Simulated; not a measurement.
Values are calculated unless marked as measured or tabulated.
All-electron atom: Pu VII in [Hg] 5f3 6p5 (the NIST ground configuration).

Code: a radial shooting solver on a logarithmic mesh with Libxc functionals. Model: scalar-relativistic Kohn-Sham, BLYP, spin-polarised, spherical densities, finite nucleus; open shells are filled with parallel spins first (spin-orbit coupling, left out, can overturn this in heavy ions); Fermi nuclear charge, rms radius 5.8948 fm.

Energy parts (Ry):
total: -59085.8318
kinetic: 70026.6772
electron-nucleus: -149564.3997
Hartree: 21430.0718
exchange-correlation: -978.1812

Orbitals (lengths in bohr, moments of r in powers of bohr):
orbital,occ.,eigenvalue (Ry),<r>,<r^4>
1s up,1,-8986.118,0.01322,1.747e-07
1s down,1,-8986.115,0.01322,1.747e-07
2s up,1,-1698.917,0.05549,0.00002367
2s down,1,-1698.914,0.05549,0.00002367
2p up,3,-1402.812,0.05199,0.00002199
2p down,3,-1402.809,0.05199,0.00002199
3s up,1,-436.2278,0.1432,0.0008333
3s down,1,-436.1972,0.1432,0.0008332
3p up,3,-354.4168,0.1479,0.001009
3p down,3,-354.3847,0.1479,0.001009
3d up,5,-285.4938,0.1347,0.0007811
3d down,5,-285.4683,0.1347,0.0007810
4s up,1,-116.7324,0.3093,0.01665
4s down,1,-116.7100,0.3094,0.01665
4p up,3,-90.00958,0.3340,0.02334
4p down,3,-89.99005,0.3340,0.02333
4d up,5,-63.84320,0.3461,0.02912
4d down,5,-63.82171,0.3461,0.02910
4f up,7,-36.41513,0.3403,0.03234
4f down,7,-36.38339,0.3402,0.03226
5s up,1,-30.52227,0.6386,0.2899
5s down,1,-30.42016,0.6377,0.2882
5p up,3,-22.14037,0.7185,0.4759
5p down,3,-22.01087,0.7172,0.4723
5d up,5,-13.47751,0.8340,0.9234
5d down,5,-13.31942,0.8318,0.9150
6s up,1,-8.82076,1.342,5.554
6s down,1,-8.63151,1.346,5.652
6p up,3,-6.54863,1.580,10.80
6p down,2,-6.38425,1.593,11.21
5f up,3,-5.49162,1.150,4.074
5f down,0,-5.30890,1.153,4.201

The highest occupied level is 5f up at -74.717 eV. Summed over all electrons, <r^2> = 39.54 bohr^2, which gives a Langevin (diamagnetic) susceptibility term of -31.3 x 10^-6 cm^3/mol. The electron density at the nucleus is 8.03e+06 e/bohr^3 (large components only).

Time and hardware: the calculation behind this took 0.34 s (wall time) on one thread (processor not recorded).
